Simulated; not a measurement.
Results at the PBE0-D4/def2-TZVP geometry: HOMO energy (PBE/def2-TZVPP) -4.92 eV; LUMO energy (PBE/def2-TZVPP) -1.95 eV; LUMO energy (B3LYP/def2-TZVPP) -1.02 eV.

Each molecule was computed in one conformer, which needn't be the lowest.

(1) Which molecule gave them?
A. `CCCC/N=N/CCCC`
B. `I[As](I)I`
C. `O=[Se]=O`
D. `CC1=CCCCC1`

## Answers

(1) A. The others give `CC1=CCCCC1`: -5.47, -0.25, 0.48; `O=[Se]=O`: -7.57, -4.81, -4.29; `I[As](I)I`: -6.47, -3.62, -3.13.

B3LYP here is the variant with VWN-RPA as its local correlation; programs differ in this.

Wall times of runs on species here: PBE0-D4/def2-TZVP vibrational analysis (2 runs), 4 to 35 s each. They ran on 4 threads of Arm Neoverse V1 or Intel Xeon 6975P-C. Shared hosts; development build.
